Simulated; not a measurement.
Gas-phase electronic energies from the program, PBE0-D4/def2-TZVP geometries. CCSD(T)/CBS adds triple-zeta CCSD(T) − MP2 to the extrapolated MP2 energy (def2 sets, frozen cores). Each species was taken in one conformer, which may not be the lowest.

`C[S][Al]([OH])[SiH3]` + `O[Si](Cl)(Cl)Cl` → `[SiH3]O[Si](Cl)(Cl)Cl` + `C[S][AlH][OH]`  (cleavage of the Si–Al bond)

```
             level  ΔE (kcal/mol)
     HF/def2-QZVPP          -30.5
SCS-MP2/def2-QZVPP          -26.3
```

What does CCSD(T)/CBS give? (Best estimate.)

Computed: -23.0 kcal/mol. The listed levels differ from it by -7.5, -3.3 kcal/mol.

Largest T1 diagnostic among the species: 0.013.

In def2-TZVPP, CCSD(T) changes the Hartree–Fock value by +7.1 kcal/mol (the triples alone add +1.0 kcal/mol) and MP2 changes it by +5.1 kcal/mol. From PBE to PBE0 (25 % exact exchange), in def2-TZVPP and without D4, ΔE moves by −2.3 kcal/mol.

CCSD(T)/CBS has its own doubt, a few kJ/mol and more with outer-core shells, so smaller differences from it don't rank the levels.

Wall times of runs on species here: PBE0-D4/def2-TZVP vibrational analysis (2 runs), 2.5 to 2.7 min each. They ran on 2 threads of Arm Neoverse V1 (where recorded). Some shared hosts; development build.
